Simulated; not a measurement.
A set of 12 reactions (redistribution), with CCSD(T)/CBS values in kJ/mol:

```tsv
reaction	ΔE
`BNC` + `[AlH2][SiH]([SiH3])O[SiH3]` → `B[SiH]([SiH3])O[SiH3]` + `C[NH][AlH2]`	74.8
`[CH3][AlH][SiH](C)S` + `O=[CH][GaH2]` → `[CH3][AlH][SiH2]C` + `O=[C](S)[GaH2]`	43.9
`NB(Cl)OC=S` + `OC[SiH2]O` → `NB(Cl)CO` + `O[SiH2]OC=S`	-23.5
`CC(F)(F)[SiH2]F` + `[SiH3][NH][GeH3]` → `F[SiH2]N[SiH3]` + `C[C](F)(F)[GeH3]`	-67.4
`NC[SiH2]P` + `N[SiH2]F` → `NC[SiH2]F` + `N[SiH2]P`	25.8
`[CH3][W](=[O])(=[O])[Cl]` + `C[O][Zn][CH3]` → `[CH3][W]([CH3])(=[O])=[O]` + `C[O][Zn][Cl]`	8.2
`[NH2][Ti]([NH2])([NH2])[NH2]` + `N[SiH](F)Cl` → `[NH2][Ti]([NH2])([NH2])[F]` + `N[SiH](N)Cl`	-32.1
`CN[SiH2]OC` + `[Cl][Mg][Br]` → `CN[SiH2]Cl` + `C[O][Mg][Br]`	72.9
`CN[SiH2]OC` + `C[O][GeH]([OH])[Cl]` → `CN[SiH](Cl)OC` + `C[O][GeH2][OH]`	-24.3
`N#C[Si](F)(F)F` + `CB(N)Br` → `C[Si](F)(F)C#N` + `NB(F)Br`	13.2
`P[SiH]1CC1` + `C[SiH](F)S` → `C[SiH](F)P` + `S[SiH]1CC1`	17.4
`C[N](C)[Hf]([F])([F])[F]` + `[NH2][Hf]([NH2])([OH])[Cl]` → `[NH2][Hf]([F])([F])[F]` + `C[N](C)[Hf]([NH2])([OH])[Cl]`	-1.2
```

Program: an electronic-structure code. Geometries: PBE0-D4/def2-TZVP. ΔE: electronic, gas phase. CBS: MP2 limit from def2 TZ/QZ plus the TZ coupled-cluster correction, frozen cores. This one scheme is used for every species. Functionals use def2-TZVPP. B3LYP here is the variant with VWN-RPA as its local correlation; programs differ in this. def2 core potentials past Kr. For Br, Ga, Ge, Hf, Mg, Ti, W outer-core shells are correlated without core-valence functions, which leaves a few kJ/mol of doubt a bond. Scalar relativity is left out up to krypton. One conformer a species, not always the lowest.

Problem. Give the mean, mean absolute and largest difference (level minus CCSD(T)/CBS, kJ/mol) for: PBE-D4, r2SCAN-D4, PBE0-D4, B3LYP-D4, ωB97X-V, PBE, r2SCAN, PBE0, B3LYP, HF/def2-TZVPP, SCS-MP2/def2-TZVPP, CCSD/def2-TZVPP, CCSD(T)/def2-TZVPP, MP2/CBS(def2). (Best estimate.)

Solution. The program gave:
| level | mean | mean absolute | largest |
| --- | --- | --- | --- |
| PBE-D4 | -0.5 | 7.5 | -15.8 |
| r2SCAN-D4 | -1.3 | 4.4 | -14.1 |
| PBE0-D4 | -0.2 | 4.8 | -13.1 |
| B3LYP-D4 | -0.6 | 4.1 | -9.7 |
| ωB97X-V | -0.9 | 3.3 | -13.5 |
| PBE | -0.7 | 7.9 | -16.8 |
| r2SCAN | -1.4 | 4.5 | -14.5 |
| PBE0 | -0.4 | 5.0 | -14.0 |
| B3LYP | -1.1 | 4.6 | -10.6 |
| HF/def2-TZVPP | -1.2 | 8.0 | -26.7 |
| SCS-MP2/def2-TZVPP | 1.2 | 2.7 | 13.9 |
| CCSD/def2-TZVPP | 0.3 | 2.0 | 4.7 |
| CCSD(T)/def2-TZVPP | 0.8 | 2.0 | 4.9 |
| MP2/CBS(def2) | 1.0 | 2.9 | 16.4 |

The largest T1 diagnostic in the set is 0.024, for `[NH2][Ti]([NH2])([NH2])[F]` (customary mark 0.02).

CCSD(T)/CBS is a level of theory with its own doubt, and the functionals carry their triple-zeta basis error, so these figures describe this set and don't rank the functionals.

Wall-clock times of runs on species here (3 to 16 atoms): PBE-D4/def2-TZVPP single point (47 runs), 0.9 to 5.5 s each on 2 to 4 threads, plus one NVIDIA H100 GPU for 5 of the runs; r2SCAN-D4/def2-TZVPP single point (47 runs), 1.5 to 14 s each on 2 to 4 threads, plus one NVIDIA H100 GPU for 5 of the runs; PBE0-D4/def2-TZVP relaxation (47 runs), 4.7 s to 1.9 min each on 2 to 4 threads, plus one NVIDIA H100 GPU for 8 of the runs; PBE0-D4/def2-TZVP vibrational analysis (39 runs), 22 s to 3.8 min each on 2 to 4 threads, plus one NVIDIA H100 GPU for 5 of the runs. They ran on various AMD EPYC, Arm Neoverse and Intel Xeon processors (where recorded). Some hosts and some GPUs were shared, and the program was a development build.
